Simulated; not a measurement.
Consider the redistribution: `B[SiH2]C(O)F` + `F[SiH](F)Cl` → `B[SiH2]Cl` + `OC(F)[SiH](F)F`.

Gas-phase electronic energies from the program, PBE0-D4/def2-TZVP geometries. CCSD(T)/CBS is the MP2 limit (def2-TZVPP, def2-QZVPP) plus CCSD(T) − MP2 in def2-TZVPP, frozen cores. Each species was taken in one conformer, which may not be the lowest.

| species | CCSD(T)/CBS(def2) energy (Eh) |
| --- | --- |
| `B[SiH2]C(O)F` | -530.44445 |
| `F[SiH](F)Cl` | -949.23245 |
| `B[SiH2]Cl` | -776.05948 |
| `OC(F)[SiH](F)F` | -703.61275 |

Task: Work out ΔE.

Result: ΔE = (-776.05948) + (-703.61275) − (-530.44445) − (-949.23245) = 0.00467 Eh = +2.9 kcal/mol.

Largest T1 diagnostic among the species: 0.012.

In def2-TZVPP, CCSD(T) changes the Hartree–Fock value by +1.7 kcal/mol (the triples alone add +0.3 kcal/mol) and MP2 changes it by +1.7 kcal/mol.

Wall times of runs on species here: CCSD(T)/def2-TZVPP single point (4 runs), 15 s to 4.2 min each. They ran on 2 to 4 threads of Arm Neoverse V1 or Arm Neoverse V2 (where recorded). Some shared hosts; development build.
